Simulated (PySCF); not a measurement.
Löwdin shares of the frontier orbitals

C6H9FOSi.
Cartesian coordinates in Å at the PBE0-D3(BJ)/def2-SVP level; atoms count from 1:
```xyz
18
C6H9FOSi angstrom
C      3.4017   -0.6606    0.6306
C      2.2510   -0.6972    0.2509
C      0.8663   -0.6975   -0.1779
C      0.5742    0.3838   -1.2405
O     -0.7625    0.3836   -1.6580
C     -1.6777    0.9140   -0.7399
C     -1.9556   -0.0573    0.4079
F     -2.8851    0.5103    1.2624
Si    -0.3178   -0.4476    1.2989
H      4.4220   -0.6330    0.9655
H      0.6198   -1.6781   -0.6250
H      0.8648    1.3778   -0.8457
H      1.1834    0.1923   -2.1366
H     -2.6125    1.1174   -1.2856
H     -1.3190    1.8787   -0.3262
H     -2.3907   -0.9793   -0.0195
H     -0.3879   -1.6520    2.1738
H      0.1029    0.7530    2.0782
```

Method: PySCF 2.14.0, density-fitted response routines, TDDFT B3LYP/def2-SVPD, vertical, gas phase, core orbitals frozen in the response.

Kohn–Sham orbitals with the atoms that hold most of them (Löwdin shares over 4%, at most four atoms; ? is withheld):

```json
{"orbital": "HOMO-3", "ε (eV)": "-8.57", "atoms": "O5 19%, C7 17%, C6 10%, F8 10%"}
{"orbital": "HOMO-2", "ε (eV)": "-8.03", "atoms": "C2 26%, C1 24%, O5 15%, C7 8%"}
{"orbital": "HOMO-1", "ε (eV)": "-7.54", "atoms": "?"}
{"orbital": "HOMO", "ε (eV)": "-7.31", "atoms": "C1 32%, C2 27%, C3 12%, Si9 8%"}
{"orbital": "LUMO", "ε (eV)": "-0.04", "atoms": "?"}
{"orbital": "LUMO+1", "ε (eV)": "0.22", "atoms": "Si9 23%, C7 10%, H17 9%, H16 8%"}
{"orbital": "LUMO+2", "ε (eV)": "0.46", "atoms": "C1 22%, C2 17%, Si9 10%, C3 7%"}
```

Q: Which atoms hold the LUMO, and with what shares?

A: Si9 (bonded to 2 C and 2 H) 22%; C2 (bonded to 2 C) 9%; C1 (bonded to C and H) 8%; C3 (bonded to 2 C, Si and H) 7%. By element: carbon 24% or more, silicon 22%.

Q: Give the leading atoms of the HOMO-1.

A: O5 (bonded to 2 C) 25%; C1 (bonded to C and H) 18%; C2 (bonded to 2 C) 16%; C3 (bonded to 2 C, Si and H) 8%. By element: carbon 41% or more, oxygen 25%.

Q: How does S1 compare with the orbital gap of 7.27 eV?

A: S1 is at 6.15 eV (f = 0.0049), 1.12 eV below the gap, made of HOMO→LUMO+2 (28%), HOMO→LUMO (25%), HOMO→LUMO+1 (24%). Its leading pair isn't HOMO and LUMO; the energies of that pair differ by 7.77 eV. 

Q: One configuration dominates each of S7 and S8. Which, and how do the shares of the two leading atoms of either orbital change from the occupied to the empty one?

A: 
- S7 (6.95 eV, f 0.0059), HOMO-1→LUMO+1 (73%): O5 25% → at most 8%, C1 18% → at most 8%, Si9 at most 8% → 23%, C7 at most 8% → 10%
- S8 (7.08 eV, f 0.0062), HOMO-2→LUMO (71%): C2 26% → 9%, C1 24% → 8%, Si9 at most 8% → 22%

Löwdin shares depend on the basis, the more so with diffuse functions.

The run took 6.9 min of wall time (with the writing of density and orbital grids) on one thread of an Arm Neoverse V1, shared host, and the process peaked at 1.2 GiB of memory.

One conformer stands for the species.
